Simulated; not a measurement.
Values are calculated unless marked as measured or tabulated.
All-electron atom: Ds in [Rn] 5f14 6d9 7s1 (a chosen configuration; the ground configuration is not known).

Code: a radial shooting solver on a logarithmic mesh with Libxc functionals. Model: Dirac Kohn-Sham, PBE, spin-unpolarised, spherical densities, finite nucleus; open shells fill j = l - 1/2 first; Fermi nuclear charge, rms radius 6.05 fm (estimated from 0.836 A^(1/3) + 0.57 fm).

Energy parts (eV):
part                       energy
total                 -1226197.97
kinetic                1715054.82
electron-nucleus      -3363402.43
Hartree                 440588.48
exchange-correlation    -18438.85

Orbitals (lengths in bohr, moments of r in powers of bohr):
orbital  occ.  eigenvalue (eV)      <r^2>       <r^4>  small-component weight
1s1/2       2        -182191.0  0.0001504   7.021e-08                1.96e-01
2s1/2       2        -36678.80   0.002141   8.527e-06                4.83e-02
2p1/2       2        -35721.31   0.001388   4.481e-06                4.89e-02
2p3/2       4        -25936.93   0.002537  0.00001274                3.74e-02
3s1/2       2        -9767.789    0.01411   0.0003064                1.69e-02
3p1/2       2        -9297.675    0.01234   0.0002478                1.70e-02
3p3/2       4        -6942.687    0.01831   0.0005259                1.36e-02
3d3/2       4        -6200.923    0.01342   0.0003176                1.35e-02
3d5/2       6        -5789.077    0.01495   0.0003852                1.28e-02
4s1/2       2        -2752.785    0.06356    0.005782                6.56e-03
4p1/2       2        -2523.446    0.06174    0.005585                6.49e-03
4p3/2       4        -1857.796    0.08598     0.01069                5.17e-03
4d3/2       4        -1499.223    0.08191     0.01020                4.94e-03
4d5/2       6        -1389.574    0.08887     0.01195                4.67e-03
4f5/2       6        -918.4241    0.07670    0.009955                4.31e-03
4f7/2       8        -886.4244    0.07977     0.01072                4.20e-03
5s1/2       2        -693.9827     0.2481     0.08550                2.45e-03
5p1/2       2        -592.5775     0.2582     0.09399                2.34e-03
5p3/2       4        -405.2723     0.3571      0.1798                1.81e-03
5d3/2       4        -257.1617     0.4076      0.2442                1.57e-03
5d5/2       6        -230.3537     0.4437      0.2897                1.46e-03
5f5/2       6         -57.7337     0.6487      0.7242                1.02e-03
5f7/2       8         -52.3783     0.6824      0.8073                9.82e-04
6s1/2       2        -116.8651      1.068       1.609                6.96e-04
6p1/2       2         -81.6396      1.240       2.230                6.01e-04
6p3/2       4         -45.1879      1.897       5.345                3.97e-04
6d3/2       4          -7.2085      4.006       30.56                1.98e-04
6d5/2       5          -4.8124      4.972       50.34                1.63e-04
7s1/2       1          -7.9831      8.066       105.1                8.84e-05

The highest occupied level is 6d5/2 at -4.812 eV. Summed over all electrons, <r^2> = 80.08 bohr^2, which gives a Langevin (diamagnetic) susceptibility term of -63.4 x 10^-6 cm^3/mol.

The calculation behind this took 0.2 s of wall time on one thread of Arm Neoverse V2. The host was shared with other jobs.
